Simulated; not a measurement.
`CCC(C)Cl` + GeH₄ → `C[CH](Cl)[GeH3]` + ethane  (formal exchange of groups at a C–C bond)

Computed with an electronic-structure code on PBE0-D4/def2-TZVP structures; ΔE is electronic, products minus reactants. CCSD(T)/CBS adds triple-zeta CCSD(T) − MP2 to the extrapolated MP2 energy (def2 sets, frozen cores). This one scheme is used for every species. DFT in def2-TZVPP. B3LYP here is the variant with VWN-RPA as its local correlation; programs differ in this. For Ge outer-core shells are correlated without core-valence functions, which leaves a few kJ/mol of doubt a bond. Scalar relativity is left out up to krypton. One conformer a species, not always the lowest.

`CCC(C)Cl`:

Cartesian coordinates in Å:
```
C 0.973 0.229 -1.674
C 0.681 -0.238 -0.261
C -0.653 0.224 0.292
C -0.858 -0.157 1.739
Cl -2.002 -0.465 -0.690
H 1.959 -0.108 -1.998
H 0.234 -0.161 -2.376
H 0.955 1.320 -1.739
H 1.452 0.141 0.421
H 0.723 -1.331 -0.201
H -0.753 1.304 0.165
H -0.079 0.303 2.354
H -0.801 -1.240 1.864
H -1.830 0.180 2.102
```

GeH₄:

```xyz
5

Ge    0.000    0.000    0.000
H    -0.436   -0.973    1.103
H     1.500   -0.173   -0.271
H    -0.275    1.440    0.451
H    -0.789   -0.294   -1.283
```

`C[CH](Cl)[GeH3]`:

Cartesian coordinates in Å:
```
C -0.339 1.264 0.613
C -0.637 -0.164 0.220
Cl -2.017 -0.218 -0.930
Ge 0.889 -1.087 -0.627
H 0.472 1.285 1.347
H -1.216 1.740 1.058
H -0.033 1.857 -0.252
H -0.964 -0.742 1.086
H 0.490 -2.524 -0.986
H 2.072 -1.105 0.361
H 1.283 -0.307 -1.889
```

`CC`:

```xyz
8

C     0.319    0.282   -0.629
C    -0.319   -0.282    0.629
H     1.387    0.465   -0.487
H     0.214   -0.405   -1.472
H    -0.141    1.230   -0.919
H    -1.387   -0.465    0.487
H    -0.213    0.405    1.472
H     0.141   -1.230    0.919
```

```csv
level,ΔE (kJ/mol),difference from CCSD(T)/CBS
PBE-D4,-4.0,1.0
r2SCAN-D4,-1.7,3.3
PBE0-D4,-1.9,3.1
B3LYP-D4,-4.1,0.9
ωB97X-V,-0.1,4.9
ωB97M-V,-1.0,4.0
B2PLYP,-5.1,-0.1
PBE,-5.4,-0.4
r2SCAN,-2.4,2.6
PBE0,-3.0,2.0
B3LYP,-5.8,-0.8
HF/def2-TZVPP,-0.5,4.5
MP2/def2-TZVPP,-5.0,0.0
SCS-MP2/def2-TZVPP,-4.8,0.2
CCSD/def2-TZVPP,-3.0,2.0
CCSD(T)/def2-TZVPP,-2.9,2.1
HF/def2-QZVPP,0.3,5.3
MP2/def2-QZVPP,-5.9,-0.9
SCS-MP2/def2-QZVPP,-5.5,-0.5
HF/CBS(def2),0.4,5.4
MP2/CBS(def2),-7.0,-2.0
CCSD/CBS(def2),-5.0,0.0
CCSD(T)/CBS,-5.0,0
```

Largest T1 diagnostic among the species: 0.012.

CCSD(T)/CBS has its own doubt, a few kJ/mol and more with outer-core shells, so smaller differences from it don't rank the levels.

Wall times of runs on species here (5 to 14 atoms): PBE-D4/def2-TZVPP single point (4 runs), 0.75 to 3.3 s each on 2 to 4 threads; B97M-V/def2-TZVPP single point (3 runs), 1.8 to 9.5 s each on 2 to 4 threads; r2SCAN-D4/def2-TZVPP single point (4 runs), 1.1 to 4.9 s each on 2 to 4 threads; PBE0-D4/def2-TZVP relaxation (4 runs), 2.5 to 25 s each on 2 to 4 threads; MP2/def2-QZVPP single point (2 runs), 23 to 34 s each on 4 threads; CCSD(T)/def2-QZVPP single point (2 runs), 33 s to 4.8 min each on 2 threads. The processor was Arm Neoverse V2 (where recorded). Some hosts were shared with other jobs. The program was a development build.
